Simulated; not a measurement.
The same ligand exchange along the group Mg, Zn, Cd.

Computed with an electronic-structure code on PBE0-D4/def2-TZVP structures; ΔE is electronic, products minus reactants. CBS: MP2 limit from def2 TZ/QZ plus the TZ coupled-cluster correction, frozen cores. This one scheme is used for every species. Functionals use def2-TZVPP. Elements past krypton have def2 core potentials. For Cd, Mg outer-core shells are correlated without core-valence functions, which leaves a few kJ/mol of doubt a bond. Scalar relativity is left out up to krypton. Each species was taken in one conformer, which may not be the lowest.

```
                                            reaction  B97M-V (kJ/mol)
`[F][Mg][O][SiH3]` + HCl → `[F][Mg][Cl]` + `O[SiH3]`              -48
`[F][Zn][O][SiH3]` + HCl → `[F][Zn][Cl]` + `O[SiH3]`              -73
`[F][Cd][O][SiH3]` + HCl → `[F][Cd][Cl]` + `O[SiH3]`              -93
```

**Question.** Give the CCSD(T)/CBS values in the same order. (Estimate.)

**Answer.** Computed: -40, -73, -95 kJ/mol.

Largest T1 diagnostic: 0.017, for `[F][Zn][O][SiH3]`.

Wall-clock times of runs on species here (2 to 7 atoms): PBE0-D4/def2-TZVPP single point (8 runs), 0.2 to 2.9 s each; PBE0-D4/def2-TZVP vibrational analysis (8 runs), 1.5 to 75 s each. They ran on 2 to 4 threads of Arm Neoverse V1 or Arm Neoverse V2 (where recorded). Some hosts were shared with other jobs. The program was a development build.
